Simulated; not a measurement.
C4H14I2NiP2⁺, that is cis-NiI2(PMe2H)2 with one electron fewer. The state is a doublet with charge 1. Geometry r2SCAN-D4/def2-SVP, that of the neutral singlet.

```xyz
23

Ni    0.566    0.331   -1.107
I     2.994    0.466   -1.842
I    -0.323    1.228   -3.311
P    -1.472    0.283   -0.474
C    -2.349    1.883   -0.317
C    -2.648   -0.811   -1.354
H    -1.653   -0.210    0.855
H    -1.756    2.565    0.311
H    -3.340    1.733    0.140
H    -2.451    2.330   -1.316
H    -2.768   -0.446   -2.384
H    -2.239   -1.832   -1.391
H    -3.618   -0.823   -0.834
P     1.321   -0.430    0.739
C     2.245   -2.010    0.733
C     2.325    0.698    1.775
H     0.302   -0.766    1.684
H     1.653   -2.778    0.215
H     2.446   -2.336    1.766
H     3.187   -1.868    0.185
H     3.259    0.927    1.242
H     1.775    1.636    1.935
H     2.544    0.231    2.749
```

In the def2 sets I takes a core potential; there is no spin–orbit coupling. At PBE-D4/def2-TZVP the gap within one spin of the charge 1 doublet nearly closes, so an electron or hole may be smeared out by delocalisation error.

(1) Estimate the α-spin orbital energies around the gap (eV) with PBE-D4/def2-TZVP, r2SCAN-D4/def2-TZVP, PBE0-D4/def2-TZVP.

Results:

(1) 
| orbital | PBE-D4/def2-TZVP | r2SCAN-D4/def2-TZVP | PBE0-D4/def2-TZVP |
| --- | --- | --- | --- |
| HOMO−5 | -10.81 | -11.10 | -12.21 |
| HOMO−4 | -10.04 | -10.35 | -11.40 |
| HOMO−3 | -9.98 | -10.32 | -11.32 |
| HOMO−2 | -9.87 | -10.13 | -11.28 |
| HOMO−1 | -9.74 | -9.95 | -11.26 |
| HOMO | -9.63 | -9.90 | -10.91 |
| LUMO | -7.36 | -7.32 | -6.16 |
| LUMO+1 | -5.62 | -5.48 | -4.74 |
| LUMO+2 | -4.39 | -4.11 | -3.52 |
| LUMO+3 | -3.68 | -3.23 | -2.85 |
| LUMO+4 | -3.49 | -3.11 | -2.55 |
| LUMO+5 | -2.99 | -2.60 | -2.04 |
| β HOMO | -9.44 | -9.62 | -10.70 |
| β LUMO | -9.43 | -9.49 | -8.94 |

Wall-clock times with 23 atoms in the input: PBE-D4/def2-TZVP single point, 81 s; PBE0-D4/def2-TZVP single point, 2.2 min; r2SCAN-D4/def2-TZVP single point, 3 min. They ran on 6 threads of Intel Xeon at 2.5 GHz. Launch command: `dft run in.yaml --threads 6 --pin off --events-out ev --progress --plain --max-ram 7833MiB`. Each time covers all that its run computed. The hosts were shared, and the program was a development build.
